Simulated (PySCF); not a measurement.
# Finite-field polarisability of Re²⁺ (rhenium, charge +2)

[Xe] 4f14 5d5, high-spin 6S determinant. All numbers are calculated (PySCF 2.14, scalar relativity through the core potential, in aug-cc-pVDZ-PP with ECP60MDF (5s5p4d2f, 54 functions)). Frozen: 5s2 5p6. Energy changes in a uniform field (μhartree):

| axis | F (au) | HF | MP2 | CCSD | CCSD(T) |
| --- | --- | --- | --- | --- | --- |
| x | 0.0043 | -101.654 | -103.034 | -103.653 | -103.774 |
| x | 0.0086 | -406.833 | -412.361 | -414.850 | -415.334 |

Derive α along x at CCSD(T) from the two fields.

With ΔE = −αF²/2 − γF⁴/24, α = −(16 ΔE(F) − ΔE(2F))/(6F²) = 11.22 bohr³.

And the mean polarisability at each level?

HF 10.99, MP2 11.14, CCSD 11.21, CCSD(T) 11.22 bohr³.

A double-zeta set is small for polarisabilities.
